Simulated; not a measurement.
Reactions of CH8ClNSi2, SMILES `CN[SiH]([SiH3])Cl`.

Isolated molecules relaxed with PBE0-D4/def2-TZVP; ΔE leaves out vibrations. CBS: MP2 limit from def2 TZ/QZ plus the TZ coupled-cluster correction, frozen cores. DFT in def2-TZVPP. Elements past krypton have def2 core potentials. For As, Ga, Ge, I, Y outer-core shells are correlated without core-valence functions, which leaves a few kJ/mol of doubt a bond. Scalar relativity is left out up to krypton. Each species was taken in one conformer, which may not be the lowest.

| reaction | CCSD(T)/CBS(def2) (kcal/mol) |
| --- | --- |
| `CN[SiH]([SiH3])Cl` + HI → `CI` + `N[SiH]([SiH3])Cl` | -8.9 |
| `CN[SiH]([SiH3])Cl` + `C=C(F)S` → `C=C(F)[SiH3]` + `CN[SiH](S)Cl` | -26.8 |
| `CN[SiH]([SiH3])Cl` + `COB(N)O` → `COB(N)O[SiH3]` + `CN[SiH2]Cl` | ? |
| `CN[SiH]([SiH3])Cl` + `O[SiH2][SiH3]` → `CO[SiH2][SiH3]` + `N[SiH]([SiH3])Cl` | ? |
| `CN[SiH]([SiH3])Cl` + `C[AsH]C` → `C[As](C)[SiH3]` + `CN[SiH2]Cl` | -7.4 |
| `CN[SiH]([SiH3])Cl` + `C[NH][AlH][NH2]` → `[NH2][AlH][SiH]([SiH3])Cl` + `CNNC` | 68.5 |
| `CN[SiH]([SiH3])Cl` + `[OH][Ge][O][SiH3]` → `[SiH3][O][Ge][O][SiH3]` + `CN[SiH2]Cl` | -24.1 |
| `CN[SiH]([SiH3])Cl` + `[OH][Al]([F])[F]` → `[F][Al]([F])[O][SiH3]` + `CN[SiH2]Cl` | -26.2 |
| `CN[SiH]([SiH3])Cl` + `C[N](C)[Y]([OH])[OH]` → `C[N](C)[Y]([OH])[O][SiH3]` + `CN[SiH2]Cl` | -28.0 |
| `CN[SiH]([SiH3])Cl` + `C[O][Ga]([F])[F]` → `CN[SiH](Cl)OC` + `[F][Ga]([F])[SiH3]` | ? |

(1) Fill in the missing values. (Estimate.)

Largest T1 diagnostic: 0.015, for `[F][Ga]([F])[SiH3]`.

Results:

(1) The program gave: `CN[SiH]([SiH3])Cl` + `COB(N)O` → `COB(N)O[SiH3]` + `CN[SiH2]Cl`: -21.9 kcal/mol; `CN[SiH]([SiH3])Cl` + `O[SiH2][SiH3]` → `CO[SiH2][SiH3]` + `N[SiH]([SiH3])Cl`: +3.5 kcal/mol; `CN[SiH]([SiH3])Cl` + `C[O][Ga]([F])[F]` → `CN[SiH](Cl)OC` + `[F][Ga]([F])[SiH3]`: -26.2 kcal/mol.

Wall-clock times of runs on species here (2 to 17 atoms): PBE0-D4/def2-TZVPP single point (26 runs), 0.35 to 7 s each on 2 to 4 threads, plus one NVIDIA H100 GPU for 5 of the runs; PBE0-D4/def2-TZVP vibrational analysis (21 runs), 3.6 s to 6.6 min each on 2 to 4 threads, plus one NVIDIA H100 GPU for 2 of the runs. They ran on various AMD EPYC, Arm Neoverse and Intel Xeon processors (where recorded). Some hosts and some GPUs were shared with other jobs. The program was a development build.
